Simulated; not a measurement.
# Nudged elastic band run: CH₄ClFMg

Input:

```yaml
crystal:
  periodic: [false, false, false]
  atoms:
    - { symbol: Mg, position_ang: [0.373143, -0.531759, -1.442295] }
    - { symbol: C, position_ang: [-0.182305, 0.398485, 0.965679] }
    - { symbol: Cl, position_ang: [-1.373992, -1.792946, -1.947506] }
    - { symbol: H, position_ang: [0.854046, 0.590514, 0.610987] }
    - { symbol: F, position_ang: [1.937783, 0.304911, -1.546523] }
    - { symbol: H, position_ang: [-0.212391, 0.655999, 2.041148] }
    - { symbol: H, position_ang: [-0.484053, -0.668202, 0.882938] }
    - { symbol: H, position_ang: [-0.91233, 1.042997, 0.435573] }
magnetization:
  spin_polarized: true
basis:
  gaussian: { orbitals: def2-SVP }
hamiltonian:
  xc: pbe
neb:
  order_check: false
  images: 7
  f_tol: 0.03
  max_iterations: 60
  final_atoms:
    - { symbol: Mg, position_ang: [0.46360093, -0.66032975, -1.42183995] }
    - { symbol: C, position_ang: [-0.2434058, 0.48564595, 0.94816654] }
    - { symbol: Cl, position_ang: [-1.20440031, -2.04880683, -1.85199418] }
    - { symbol: H, position_ang: [0.71148161, 0.71819805, 0.42444421] }
    - { symbol: F, position_ang: [1.97857134, 0.26427136, -1.53433662] }
    - { symbol: H, position_ang: [0.00384484, 0.21610013, 1.99134282] }
    - { symbol: H, position_ang: [-0.8248985, -0.36076498, 0.51554728] }
    - { symbol: H, position_ang: [-0.8848931, 1.38568506, 0.9286709] }
  initial_path:
    images:
      - { positions_ang: [[0.373143, -0.531759, -1.442295], [-0.182305, 0.398485, 0.965679], [-1.373992, -1.792946, -1.947506], [0.854046, 0.590514, 0.610987], [1.937783, 0.304911, -1.546523], [-0.212391, 0.655999, 2.041148], [-0.484053, -0.668202, 0.882938], [-0.91233, 1.042997, 0.435573]] }
      - { positions_ang: [[0.29940855, -0.63297858, -1.38687371], [-0.1892438, 0.40183348, 0.94791174], [-1.3205313, -1.88781671, -2.0683131], [0.84814202, 0.58136961, 0.45215939], [1.88328956, 0.40199777, -1.36841842], [-0.05331904, 0.59347851, 1.97476407], [-0.61146788, -0.58550915, 0.92522958], [-0.85637712, 1.12762407, 0.52354143]] }
      - { positions_ang: [[0.2256741, -0.73419816, -1.33145241], [-0.19618259, 0.40518196, 0.93014449], [-1.2670706, -1.98268742, -2.18912019], [0.84223804, 0.57222522, 0.29333177], [1.82879612, 0.49908453, -1.19031383], [0.10575293, 0.53095803, 1.90838015], [-0.73888275, -0.5028163, 0.96752117], [-0.80042424, 1.21225114, 0.61150986]] }
      - { positions_ang: [[0.15193965, -0.83541774, -1.27603112], [-0.20312139, 0.40853043, 0.91237723], [-1.2136099, -2.07755813, -2.30992729], [0.83633406, 0.56308083, 0.13450416], [1.77430268, 0.5961713, -1.01220925], [0.26482489, 0.46843754, 1.84199622], [-0.86629763, -0.42012345, 1.00981275], [-0.74447136, 1.29687821, 0.69947829]] }
      - { positions_ang: [[0.0782052, -0.93663732, -1.22060982], [-0.21006018, 0.41187891, 0.89460998], [-1.1601492, -2.17242883, -2.43073439], [0.83043008, 0.55393644, -0.02432345], [1.71980924, 0.69325807, -0.83410467], [0.42389686, 0.40591705, 1.7756123], [-0.99371251, -0.3374306, 1.05210433], [-0.68851848, 1.38150528, 0.78744672]] }
      - { positions_ang: [[0.17455413, -0.86756043, -1.27091736], [-0.21839659, 0.43032067, 0.90799912], [-1.17121198, -2.14152333, -2.28604933], [0.80069296, 0.59500184, 0.08786846], [1.78449976, 0.58601139, -1.00916265], [0.31888385, 0.35846282, 1.82954493], [-0.95150901, -0.3432642, 0.91796507], [-0.73761214, 1.38255023, 0.82275277]] }
      - { positions_ang: [[0.27090306, -0.79848353, -1.32122489], [-0.22673299, 0.44876243, 0.92138826], [-1.18227476, -2.11061783, -2.14136428], [0.77095584, 0.63606725, 0.20006038], [1.84919029, 0.47876472, -1.18422064], [0.21387085, 0.31100859, 1.88347756], [-0.9093055, -0.34909779, 0.78382581], [-0.78670579, 1.38359517, 0.85805881]] }
      - { positions_ang: [[0.36725199, -0.72940664, -1.37153242], [-0.2350694, 0.46720419, 0.9347774], [-1.19333754, -2.07971233, -1.99667923], [0.74121872, 0.67713265, 0.31225229], [1.91388082, 0.37151804, -1.35927863], [0.10885784, 0.26355436, 1.93741019], [-0.867102, -0.35493138, 0.64968654], [-0.83579944, 1.38464012, 0.89336486]] }
      - { positions_ang: [[0.46360093, -0.66032975, -1.42183995], [-0.2434058, 0.48564595, 0.94816654], [-1.20440031, -2.04880683, -1.85199418], [0.71148161, 0.71819805, 0.42444421], [1.97857134, 0.26427136, -1.53433662], [0.00384484, 0.21610013, 1.99134282], [-0.8248985, -0.36076498, 0.51554728], [-0.8848931, 1.38568506, 0.9286709]] }
```

Launched with:

```bash
$ dft run input.yaml --threads 2 --pin off --max-ram 3072MiB --backend cpu --events-out ev --progress --plain --runs-dir out
```

Output, in part (warnings, iteration lines, the closing report on the highest movable image, with atoms numbered from 0):

```
NEB end point (image 0): max|allowed force component| = 1.955e-2 eV/Å (the criterion of neb.relax_end_points is 1.000e-2)
NEB end point (image 8): max|allowed force component| = 2.036e-2 eV/Å (the criterion of neb.relax_end_points is 1.000e-2)
NEB iter   1: max|band force component| = 3.001e0 eV/Å  barrier→ = 1.9392 eV  barrier← = 1.9389 eV  Δτ_max = 0.1905 Å  (246 SCF iters)
NEB iter   2: max|band force component| = 1.461e0 eV/Å  barrier→ = 1.2246 eV  barrier← = 1.2244 eV  Δτ_max = 0.1992 Å  (215 SCF iters)
NEB iter   3: max|band force component| = 3.781e0 eV/Å  barrier→ = 0.9869 eV  barrier← = 0.9867 eV  Δτ_max = 0.0994 Å  (221 SCF iters)
NEB iter   4: max|band force component| = 1.475e0 eV/Å  barrier→ = 0.6309 eV  barrier← = 0.6307 eV  Δτ_max = 0.1793 Å  (204 SCF iters)
NEB iter   5: max|band force component| = 2.956e0 eV/Å  barrier→ = 0.3909 eV  barrier← = 0.3906 eV  Δτ_max = 0.0901 Å  (201 SCF iters)
NEB iter   6: max|band force component| = 5.099e-1 eV/Å  barrier→ = 0.1622 eV  barrier← = 0.1619 eV  Δτ_max = 0.1826 Å  (199 SCF iters)
NEB iter   7: max|band force component| = 2.838e-1 eV/Å  barrier→ = 0.0420 eV  barrier← = 0.0418 eV  CI = image 4  Δτ_max = 0.1386 Å  (198 SCF iters)
NEB iter   8: max|band force component| = 3.771e-1 eV/Å  barrier→ = 0.0353 eV  barrier← = 0.0351 eV  CI = image 4  Δτ_max = 0.0690 Å  (190 SCF iters)
NEB iter   9: max|band force component| = 4.406e-1 eV/Å  barrier→ = 0.0361 eV  barrier← = 0.0359 eV  CI = image 4  Δτ_max = 0.0461 Å  (203 SCF iters)
NEB iter  10: max|band force component| = 3.023e-1 eV/Å  barrier→ = 0.0269 eV  barrier← = 0.0267 eV  CI = image 4  Δτ_max = 0.0686 Å  (193 SCF iters)
NEB iter  11: max|band force component| = 1.850e-1 eV/Å  barrier→ = 0.0187 eV  barrier← = 0.0185 eV  CI = image 4  Δτ_max = 0.0876 Å  (196 SCF iters)
NEB iter  12: max|band force component| = 8.787e-2 eV/Å  barrier→ = 0.0074 eV  barrier← = 0.0071 eV  CI = image 4  Δτ_max = 0.1376 Å  (198 SCF iters)
NEB iter  13: max|band force component| = 6.604e-2 eV/Å  barrier→ = 0.0050 eV  barrier← = 0.0047 eV  CI = image 4  Δτ_max = 0.0689 Å  (197 SCF iters)
NEB iter  14: max|band force component| = 1.172e-1 eV/Å  barrier→ = 0.0037 eV  barrier← = 0.0034 eV  CI = image 4  Δτ_max = 0.0344 Å  (201 SCF iters)
NEB iter  15: max|band force component| = 3.812e-1 eV/Å  barrier→ = 0.0027 eV  barrier← = 0.0024 eV  CI = image 2  Δτ_max = 0.0344 Å  (188 SCF iters)
NEB iter  16: max|band force component| = 3.616e-1 eV/Å  barrier→ = 0.0016 eV  barrier← = 0.0014 eV  CI = image 2  Δτ_max = 0.0614 Å  (205 SCF iters)
NEB iter  17: max|band force component| = 2.210e-1 eV/Å  barrier→ = 0.0042 eV  barrier← = 0.0039 eV  CI = image 4  Δτ_max = 0.1133 Å  (194 SCF iters)
NEB iter  18: max|band force component| = 6.336e-1 eV/Å  barrier→ = 0.0010 eV  barrier← = 0.0008 eV  CI = image 6  Δτ_max = 0.1375 Å  (191 SCF iters)
NEB iter  19: max|band force component| = 2.529e-1 eV/Å  barrier→ = 0.0074 eV  barrier← = 0.0072 eV  CI = image 4  Δτ_max = 0.0844 Å  (183 SCF iters)
NEB iter  20: max|band force component| = 1.392e-1 eV/Å  barrier→ = 0.0017 eV  barrier← = 0.0015 eV  CI = image 4  Δτ_max = 0.0416 Å  (202 SCF iters)
NEB iter  21: max|band force component| = 6.038e-1 eV/Å  barrier→ = 0.0011 eV  barrier← = 0.0009 eV  CI = image 6  Δτ_max = 0.2000 Å  (191 SCF iters)
NEB iter  22: max|band force component| = 4.126e-1 eV/Å  barrier→ = 0.0026 eV  barrier← = 0.0024 eV  CI = image 4  Δτ_max = 0.1120 Å  (183 SCF iters)
NEB iter  23: max|band force component| = 6.722e-2 eV/Å  barrier→ = 0.0025 eV  barrier← = 0.0023 eV  CI = image 4  Δτ_max = 0.0507 Å  (201 SCF iters)
NEB iter  24: max|band force component| = 7.234e-2 eV/Å  barrier→ = 0.0023 eV  barrier← = 0.0020 eV  CI = image 4  Δτ_max = 0.0239 Å  (203 SCF iters)
NEB iter  25: max|band force component| = 1.884e-1 eV/Å  barrier→ = 0.0011 eV  barrier← = 0.0009 eV  CI = image 5  Δτ_max = 0.0254 Å  (206 SCF iters)
NEB iter  26: max|band force component| = 1.282e-1 eV/Å  barrier→ = 0.0012 eV  barrier← = 0.0009 eV  CI = image 4  Δτ_max = 0.0257 Å  (185 SCF iters)
NEB iter  27: max|band force component| = 1.698e-1 eV/Å  barrier→ = 0.0011 eV  barrier← = 0.0009 eV  CI = image 5  Δτ_max = 0.0349 Å  (177 SCF iters)
NEB iter  28: max|band force component| = 1.672e-2 eV/Å  barrier→ = 0.0011 eV  barrier← = 0.0009 eV  CI = image 5  Δτ_max = 0.0000 Å  (378 SCF iters)
Total energy: -21768.64386575 eV, -799.9829067496 hartree
Atom 0 at     0.401639    -0.601251    -1.439527 Å, force    -0.002769    -0.001851     0.000099 eV/Å
Atom 1 at    -0.203603     0.449858     0.958539 Å, force     0.000552     0.000017    -0.000067 eV/Å
Atom 2 at    -1.307088    -1.942549    -1.870007 Å, force     0.000973     0.000622    -0.000022 eV/Å
Atom 3 at     0.818597     0.593587     0.543293 Å, force    -0.000699    -0.000080     0.001330 eV/Å
Atom 4 at     1.939279     0.280269    -1.575965 Å, force     0.001891     0.001002    -0.000056 eV/Å
Atom 5 at    -0.110607     0.451333     2.060183 Å, force     0.001815     0.000523    -0.000132 eV/Å
Atom 6 at    -0.681298    -0.516212     0.679930 Å, force    -0.000935    -0.000480    -0.000898 eV/Å
Atom 7 at    -0.857018     1.284964     0.643554 Å, force    -0.000828     0.000247    -0.000253 eV/Å
Dipole moment:    -0.146822     0.216972     0.525000 e Å
```

The forces met the threshold. The top lies less than 8 meV above the higher end, about what the thresholds resolve: the motion is nearly free. A vibrational analysis at the climbing image gives one clearly imaginary mode, 48i cm⁻¹: a first-order saddle point.

Final band:

| image | path coordinate (Å) | energy (kJ/mol) |
| --- | --- | --- |
| 0 | 0.00 | 0.0 |
| 1 | 0.12 | 0.0 |
| 2 | 0.24 | 0.1 |
| 3 | 0.37 | 0.1 |
| 4 | 0.49 | 0.1 |
| 5 | 0.61 | 0.1 |
| 6 | 0.80 | 0.1 |
| 7 | 0.99 | 0.0 |
| 8 | 1.17 | 0.0 |

Run time: 3.2 min on 2 threads of AMD EPYC 9R45 (Zen 5), on a shared host, peak memory 0.17 GiB.
